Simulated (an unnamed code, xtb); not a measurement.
One start relaxed at several levels (xtb for GFN2-xTB, else the unnamed code in def2-TZVP with def2 ECPs; no orbitals frozen; the unnamed code runs restricted): LaH3, start shape: T-shaped.

```xyz
4

La     0.0319    -0.4449     0.4083
H      0.7793     1.1395     2.0760
H     -0.7155    -2.0292    -1.2593
H     -0.0957     1.3345    -1.2249
```
Charge 0, spin multiplicity 1.

Saddle points are followed down their imaginary modes. Bonds are judged by distance (1.2 times the sum of covalent radii, 1.32 for bridging hydrogen, 1.5 where pieces are held stiffly; atoms across a flat four-ring of two O, N, S or halogen bridges, and doubly bridged s-block atoms, are not joined).

```tsv
level	first stationary point	lowering from it (kcal/mol)	final structure	point group	La–H bonds (Å)	lowest mode (cm⁻¹)	rough cost (core-s, shared machine)
GFN2-xTB	minimum	0.0	same bonds, trigonal planar	D3h	2.100	371	-
HF	first-order saddle, 181i cm⁻¹	0.4	same bonds, pyramidal, angles summing to 347°	C3v	2.166	237	30
MP2	first-order saddle, 257i cm⁻¹	1.6	same bonds, pyramidal, angles summing to 334°	C3v	2.119	305	40
CCSD(T)	first-order saddle, 266i cm⁻¹	1.8	same bonds, pyramidal, angles summing to 332°	C3v	2.125 to 2.126	310	300
```

Spin–orbit coupling is left out, which matters for heavy atoms.
CCSD(T): Frozen orbitals beyond the core potentials: 0.
